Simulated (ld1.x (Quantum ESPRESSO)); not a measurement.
Scattering properties, TM potential for S

ld1.x (Quantum ESPRESSO) 7.5 input, shortened:

```
&input
   title='S', zed=16., rel=0, dft='PZ', iswitch=3,
   config='[Ne] 3s2 3p4 3d-2'
 /
 &inputp
   pseudotype=2, tm=.true., lloc=-1, rcloc=1.05,
   nlcc=.false.
 /
3
3S  1  0   2.00   0.00  1.35  1.35  0.0
3P  2  1   4.00   0.00  1.05  1.05  0.0
3D  3  2  -2.00  -0.05  1.15  1.15  0.0
 &test
   configts(1)='3s2 3p4'
 /
```

The phase is arctan(r·u′/u) with u = r·R(r), unwrapped; energies in Ry, scanned from -3 to 5 Ry. A pole is an energy at which the radial function vanishes at the test radius. The pseudo phase is shifted by a multiple of π to meet the all-electron one at the reference energy, and phase errors are pseudo minus all-electron; the curves can meet again beyond the range given. Levels narrower than the energy grid can be missing from the lists of poles.

```tsv
channel	radius (bohr)	reference energy (Ry)	poles, all-electron	poles, pseudo	unbroken range about the reference energy with phases within 0.05 rad	phase error 1 Ry above the reference energy (rad)
s	1.50	-1.26	4.55	1.80	below 0.7	-0.016
p	1.50	-0.52	none	4.23	below 3.1	-0.014
d	1.50	-0.05	none	none	the whole range	+0.000
```

Phases in the d channel:

```
E (Ry)  all-electron  pseudo
 -3.00         1.202   1.202
 -2.52         1.173   1.173
 -2.04         1.138   1.138
 -1.56         1.093   1.093
 -1.08         1.034   1.034
 -0.60         0.952   0.952
 -0.12         0.833   0.833
  0.36         0.651   0.651
  0.84         0.360   0.361
  1.32        -0.067  -0.067
  1.80        -0.535  -0.534
  2.28        -0.889  -0.888
  2.76        -1.116  -1.114
  3.24        -1.261  -1.259
  3.72        -1.360  -1.358
  4.20        -1.432  -1.430
  4.68        -1.487  -1.485
```

Timing: the run behind this needed 1 s of wall time on one thread (processor not recorded).
